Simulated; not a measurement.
Reactions of `[SiH3][O][GaH][SH]`.

Isolated molecules relaxed with PBE0-D4/def2-TZVP; ΔE leaves out vibrations. CBS: MP2 limit from def2 TZ/QZ plus the TZ coupled-cluster correction, frozen cores. This one scheme is used for every species, atoms too. Functionals use def2-TZVPP. No spin–orbit coupling; open shells (•) take unrestricted orbitals. Spin–orbit coupling would lower the free atoms: a little for O, S, Si; clearly for Ga. Bonds to Br, Ga are less sure, by a few kJ/mol each and by 10 to 20 or more in all where they break to atoms, as the def2 sets lack core-valence functions. Scalar relativity is left out up to krypton. One conformer a species, not always the lowest.

| reaction | CCSD(T)/CBS(def2) (kJ/mol) |
| --- | --- |
| `[SiH3][O][GaH][SH]` + `[SiH3][SiH]1BC1` → `[SiH3][Si]1([SiH3])BC1` + `[OH][GaH][SH]` | 86 |
| `[SiH3][O][GaH][SH]` + `OC(O)(O)O` → `OC(O)(O)O[SiH3]` + `[OH][GaH][SH]` | 22 |
| `[SiH3][O][GaH][SH]` + `C1NCS1` → `[SiH3]N1CSC1` + `[OH][GaH][SH]` | 58 |
| `[SiH3][O][GaH][SH]` + HBr → `[SiH3][O][GaH][Br]` + H₂S | -38 |
| `[SiH3][O][GaH][SH]` + `CNB[SiH3]` → `CN([SiH3])B[SiH3]` + `[OH][GaH][SH]` | 74 |
| `[SiH3][O][GaH][SH]` + `C[Si](F)(F)[SiH3]` → `[F][GaH][O][SiH3]` + `C[Si](F)([SiH3])S` | ? |
| `[SiH3][O][GaH][SH]` → Ga• + 5 H• + O• + S• + Si• | 2781 |
| `[SiH3][O][GaH][SH]` → `[SiH3][O][GaH]`• + `[SH]`• | ? |
| `[SiH3][O][GaH][SH]` + H₂S → `[SH][GaH][SH]` + `O[SiH3]` | ? |
| `[SiH3][O][GaH][SH]` + `CS[SiH2]O` → `[OH][GaH][SH]` + `CS[SiH2]O[SiH3]` | -1 |

**Question.** Fill in the missing values. (An estimate is asked.)

**Answer.** Computed: `[SiH3][O][GaH][SH]` + `C[Si](F)(F)[SiH3]` → `[F][GaH][O][SiH3]` + `C[Si](F)([SiH3])S`: +88.8 kJ/mol; `[SiH3][O][GaH][SH]` → `[SiH3][O][GaH]`• + `[SH]`•: +384.7 kJ/mol; `[SiH3][O][GaH][SH]` + H₂S → `[SH][GaH][SH]` + `O[SiH3]`: -13.8 kJ/mol.

Largest T1 diagnostic: 0.016, for `[SiH3][O][GaH]`•.

Wall times of runs on species here (2 to 15 atoms): PBE0-D4/def2-TZVPP single point (22 runs), 0.25 to 4.9 s each on 2 to 4 threads; CCSD(T)/def2-TZVPP single point (22 runs), 0.3 s to 9.9 min each on 2 to 4 threads, plus one NVIDIA H100 GPU for 3 of the runs. They ran on various AMD EPYC, Arm Neoverse and Intel Xeon processors (where recorded). Some hosts and some GPUs were shared, and the program was a development build.
